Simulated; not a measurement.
Pt I, configuration [Xe] 4f14 5d9 6s1 (the NIST ground configuration). Method: scalar-relativistic Kohn-Sham, SCAN, spin-polarised, spherical densities, finite nucleus; open shells are filled with parallel spins first (spin-orbit coupling, left out, can overturn this in heavy ions); meta-GGA in the generalised Kohn-Sham scheme; Fermi nuclear charge, rms radius 5.427 fm; computed with a radial shooting solver on a logarithmic mesh with Libxc functionals.

Local quantities along the radius. ELF = 1/(1 + alpha^2) is the electron localisation function; alpha = (tau - tau_W)/tau_unif compares the Pauli kinetic energy density with that of the uniform gas (summed over spins); -r V(r) is the screened charge that the Kohn-Sham potential of spin up presents (atomic units); s = |grad rho|/(2 (3 pi^2)^(1/3) rho^(4/3)) is the reduced gradient. tau is taken from the large components.

r (bohr)    ELF    alpha  -r V(r)       s
0.001965  0.999  0.02913    77.08  0.6772
0.002706  0.999  0.03544    76.71  0.6249
0.003727  0.998  0.04647    76.21  0.5992
0.005132  0.996  0.06714    75.53  0.5985
0.007068  0.988   0.1098    74.62  0.6231
0.009733  0.958   0.2087    73.44  0.6713
0.0134    0.827   0.4580    71.95  0.7239
0.01846   0.496    1.007    69.69  0.6940
0.02542   0.333    1.416    67.19  0.4682
0.03501   0.524   0.9538    63.87  0.2842
0.04821   0.735   0.6000    60.15  0.3406
0.06639   0.629   0.7677    55.19  0.4707
0.09143   0.349    1.364    49.80  0.3726
0.1269    0.575   0.8602    43.70  0.2125
0.1748    0.701   0.6525    36.93  0.4038
0.2407    0.307    1.501    29.71  0.4450
0.3315    0.532   0.9373    22.71  0.1550
0.4565    0.706   0.6449    16.65  0.3792
0.6286    0.402    1.219    11.58  0.5842
0.8657    0.419    1.178    7.082  0.4245
1.192     0.642   0.7466    4.667  0.5237
1.642     0.466    1.071    2.580  0.7491
2.261     0.323    1.448    1.621  0.9767
3.114     0.254    1.715    1.130   1.452
4.288     0.133    2.554   0.4757   2.750
5.905     0.023    6.484   0.1845   6.729
8.132     0.001    33.12  0.09152   22.29

On this mesh the ELF has minima near r = 0.025, 0.091, 0.24, 0.74 bohr, which separate the shells, and maxima near 0.048 (0.74), 0.15 (0.70), 0.46 (0.71), 1.2 (0.64).

Time and hardware: the calculation behind this needed 0.34 s (wall time) on one thread (processor not recorded).
